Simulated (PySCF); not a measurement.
CH₅NOSi.
SMILES: `C=N[SiH2]O`

Computed with EOM-IP-CCSD/aug-cc-pVDZ in PySCF, restricted Hartree–Fock reference, frozen core, non-relativistic, gas phase, PBE0-D3(BJ)/def2-SVP geometry.

The vertical ionisation energies are 9.45, 11.45, 12.04, 13.18, 13.47, 14.54, 15.73, 16.85 eV.

Task: Which Hartree–Fock orbital leads each hole, and what is its Koopmans value −ε?

Result: 
```
leading hole (HF orbital)  Koopmans (eV)  EOM-IP-CCSD (eV)  change (eV)  one-hole share
                     HOMO          10.73              9.45        -1.28            0.95
                   HOMO-1          12.10             11.45        -0.65            0.95
                   HOMO-2          12.90             12.04        -0.86            0.95
                   HOMO-3          14.38             13.18        -1.20            0.94
                   HOMO-4          15.00             13.47        -1.53            0.94
                   HOMO-5          15.85             14.54        -1.31            0.94
                   HOMO-6          17.28             15.73        -1.55            0.93
                   HOMO-7          18.47             16.85        -1.62            0.93
```

Task: Does the order of the lines follow the orbital energies?

Result: Yes, no two lines change places. The corrections run from -1.62 to -0.65 eV, with a mean of -1.25 eV over the 8 lines; no line lies above its Koopmans value. Koopmans values leave out both the relaxation of the orbitals and the change in correlation energy.

Task: At what kinetic energies would He I light (21.22 eV) eject these electrons?

Result: 11.77 eV (HOMO), 9.77 eV (HOMO-1), 9.18 eV (HOMO-2), 8.04 eV (HOMO-3), 7.75 eV (HOMO-4), 6.68 eV (HOMO-5), 5.49 eV (HOMO-6), 4.37 eV (HOMO-7).

One root was sought for each valence orbital with −ε under 21 eV, eight at most, so deeper holes and satellites are missing; no vibrational structure.

Conformer computed: `[CH2:1]=[N:2][SiH2:3][OH:4]`: C1–N2–Si3–O4 124°, H–O4–Si3–N2 53°.

One conformer stands for the species.

Timing: the PySCF run behind this (9 atoms in its input) needed 2.7 min of wall time on one thread (processor not recorded).
